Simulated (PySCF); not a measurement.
**Ionisation energy of Rn²⁺ by level of theory**

Rn²⁺ [Xe] 4f14 5d10 6s2 6p4 (3P) → Rn³⁺ [Xe] 4f14 5d10 6s2 6p3 (4S), as a difference of total energies. All numbers are calculated (PySCF 2.14, a scalar-relativistic core potential, in def2-TZVPPD with the def2 core potential (60 electrons) (7s6p4d2f, 59 functions)). Correlated levels: valence: 5s2 5p6 5d10 frozen; valence and next inner shell: nothing frozen outside the core potential. The calculations carry no spin-orbit coupling.

```json
{"method": "UHF", "ionisation energy (eV)": "27.539"}
{"method": "LDA", "ionisation energy (eV)": "29.052"}
{"method": "PBE", "ionisation energy (eV)": "28.680"}
{"method": "PBE0", "ionisation energy (eV)": "28.687"}
{"method": "r2SCAN", "ionisation energy (eV)": "28.619"}
{"method": "BP86", "ionisation energy (eV)": "28.881"}
{"method": "PW91", "ionisation energy (eV)": "28.768"}
{"method": "revPBE", "ionisation energy (eV)": "28.574"}
{"method": "r2SCAN0", "ionisation energy (eV)": "28.660"}
{"method": "MP2 (valence)", "ionisation energy (eV)": "28.153"}
{"method": "SCS-MP2 (valence)", "ionisation energy (eV)": "28.216"}
{"method": "MP2 (valence and next inner shell)", "ionisation energy (eV)": "28.331"}
{"method": "SCS-MP2 (valence and next inner shell)", "ionisation energy (eV)": "28.329"}
```

Question: How much does correlation contribute at MP2 (valence and next inner shell)?

Answer: 28.331 − (27.539) = 0.792 eV, measured against UHF.

Spin-orbit coupling is strong in these open shells (close to jj coupling). The scalar numbers leave it out and a first-order estimate fails, so it can dominate the gap to the real levels.

Errors of the correlated levels include the incompleteness of this basis and the frozen core.

For comparison: 29.4 ± 1 eV (semi-empirical (NIST evaluation); NIST Atomic Spectra Database, ionization energies).
